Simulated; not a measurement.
Consider the formal exchange of groups at a B–B bond: `CCB(O)BCl` + `O=CO` → `O=CBCl` + `CCB(O)O`.

Isolated molecules relaxed with PBE0-D4/def2-TZVP; ΔE leaves out vibrations. CCSD(T)/CBS is the MP2 limit (def2-TZVPP, def2-QZVPP) plus CCSD(T) − MP2 in def2-TZVPP, frozen cores. This one scheme is used for every species. Functionals use def2-TZVPP. Each species was taken in one conformer, which may not be the lowest.

Task: Is it downhill or uphill in electronic energy at CCSD(T)/CBS, and by how much? (Estimate.)

Result: Computed: Downhill: ΔE = -116.4 kJ/mol.

Task: What do these levels give: r2SCANh-D4, ωB97X-V, B2PLYP, PBE, revPBE, BHLYP, LC-ωPBE, HF/def2-SVP, MP2/def2-SVP, CCSD(T)/def2-SVP, CCSD/def2-TZVPP, MP2/def2-QZVPP? (Best estimate.)

Result: The calculation gave: r2SCANh-D4 -109.0, ωB97X-V -106.9, B2PLYP -115.5, PBE -99.5, revPBE -100.0, BHLYP -119.9, LC-ωPBE -107.1, HF/def2-SVP -124.2, MP2/def2-SVP -117.9, CCSD(T)/def2-SVP -115.7, CCSD/def2-TZVPP -118.0, MP2/def2-QZVPP -118.0 kJ/mol.

Task: What do rigid-rotor, harmonic-oscillator terms from PBE0-D4/def2-TZVP frequencies (298.15 K, 1 bar) make of the CCSD(T)/CBS value? (An estimate is asked.)

Result: the program gave: ΔZPE = -3.2 kJ/mol, ΔH = -119.6 kJ/mol, ΔS = -1 J/(mol·K), ΔG = -119.3 kJ/mol. Modes under 50 cm⁻¹ make the entropy rough.

Largest T1 diagnostic among the species: 0.016.

From r2SCAN to r2SCAN0 (25 % exact exchange), in def2-TZVPP and without D4, ΔE moves by −3.0 kJ/mol. Leaving LDA and LC-ωPBE aside and taking each functional with its dispersion term where it has one, the values, not all of them listed here, spread over 19.6 kJ/mol, from BHLYP-D4 to PBE-D4.

Wall times of runs on species here (5 to 13 atoms): PBE-D4/def2-TZVPP single point (4 runs), 1.4 to 4.8 s each on 2 to 4 threads; CCSD(T)/def2-SVP single point (4 runs), 1.2 to 9.5 s each on 2 to 4 threads; MP2/def2-QZVPP single point (3 runs), 7.5 to 38 s each on 2 to 4 threads; CCSD(T)/def2-QZVPP single point, 8 min on 2 threads. They ran on various AMD EPYC and Intel Xeon processors (where recorded). Some hosts were shared with other jobs. The program was a development build.
